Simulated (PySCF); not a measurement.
Ethyl germyl selenide with one Ge–H bond (to the last H listed) stretched far beyond its equilibrium length, so that the molecule is close to a singlet diradical. The SCF-reference values below belong to the closed-shell RHF step ahead of CASSCF, which describes such a bond poorly.

Input for PySCF:
```python
from pyscf import gto, scf, mcscf
import numpy

mol = gto.M(
    atom='''
Se    0.501658    0.380548    0.872535
C     1.802826   -0.678234   -0.189341
C     1.982867   -0.145667   -1.594656
H     1.446863   -1.709854   -0.195621
H     2.734964   -0.627376    0.374853
H     2.301157    0.894580   -1.573232
H     1.048126   -0.210703   -2.153639
H     2.738927   -0.730012   -2.117276
Ge   -1.392205   -0.148735   -0.356015
H    -1.298150   -1.572309   -0.836152
H    -2.609918   -0.002232    0.501698
H    -1.847543    1.941467   -3.270428
''',
    basis='sto-3g',
    charge=0,
    spin=0,
    verbose=4,
)

mf = scf.RHF(mol)
mf.kernel()
mc = mcscf.CASSCF(mf, 4, 6)
mc.fix_spin_(ss=0.0)
mc.kernel()
occ = numpy.linalg.eigvalsh(mc.fcisolver.make_rdm1(mc.ci, mc.ncas, mc.nelecas))[::-1]
ss = mc.fcisolver.spin_square(mc.ci, mc.ncas, mc.nelecas)[0]
print('natural occupations', occ.round(4), ' <S^2>', round(ss, 4))
```

Q: What is the computed SCF-reference Mulliken (on the basis functions themselves) charges in atom order (CASSCF(6,4)/STO-3G run with PySCF)?

A: Se1 -0.08, C2 -0.16, C3 -0.18, H4 0.07, H5 0.08, H6 0.07, H7 0.06, H8 0.07, Ge9 0.43, H10 -0.11, H11 -0.11, H12 -0.14

Q: Predict the SCF-reference HOMO-LUMO gap from CASSCF(6,4)/STO-3G.

A: 5.15 eV

Q: What is the computed SCF-reference HOMO energy (CASSCF(6,4)/STO-3G)?

A: -3.62 eV

Q: Give the SCF-reference dipole moment at the level CASSCF(6,4)/STO-3G.

A: 2.30 D
